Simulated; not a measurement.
`N=[C](Cl)[Ga]([F])[Cl]` + `F[SiH2][SiH3]` → `[F][Ga]([F])[Cl]` + `N=C(Cl)[SiH2][SiH3]`  (redistribution)

Calculated with an electronic-structure code (gas phase, PBE0-D4/def2-TZVP geometries, no zero-point term in ΔE). CBS: MP2 limit from def2 TZ/QZ plus the TZ coupled-cluster correction, frozen cores. Functionals use def2-TZVPP. B3LYP here is the variant with VWN-RPA as its local correlation; programs differ in this. For Ga outer-core shells are correlated without core-valence functions, which leaves a few kJ/mol of doubt a bond. Scalar relativity is left out up to krypton. One conformer a species, not always the lowest.

Task: Is it downhill or uphill in electronic energy at CCSD(T)/CBS, and by how much? (Estimate.)

Result: The calculation gave: Uphill: ΔE = +12.7 kcal/mol.

Task: What do these levels give: BLYP-D4, ωB97X-V, B3LYP, r2SCANh, CCSD(T)/def2-TZVPP, HF/def2-QZVPP? (An estimate is asked.)

Result: Computed: BLYP-D4 13.0, ωB97X-V 11.3, B3LYP 13.7, r2SCANh 11.9, CCSD(T)/def2-TZVPP 11.6, HF/def2-QZVPP 12.5 kcal/mol.

Largest T1 diagnostic among the species: 0.014.

At CCSD(T), def2-SVP lies −5.7 kcal/mol from the extrapolated value and def2-TZVPP −1.1 kcal/mol. In def2-TZVPP, CCSD(T) changes the Hartree–Fock value by −1.3 kcal/mol (the triples alone add −0.4 kcal/mol) and MP2 changes it by −1.6 kcal/mol.

Wall times of runs on species here (4 to 11 atoms): BLYP-D4/def2-TZVPP single point (4 runs), 1.1 to 2.5 s each; PBE0-D4/def2-TZVP vibrational analysis (4 runs), 40 s to 2.9 min each. They ran on 2 to 4 threads of various AMD EPYC, Arm Neoverse and Intel Xeon processors (where recorded). Some hosts were shared, so the times are rough. The program was a development build.
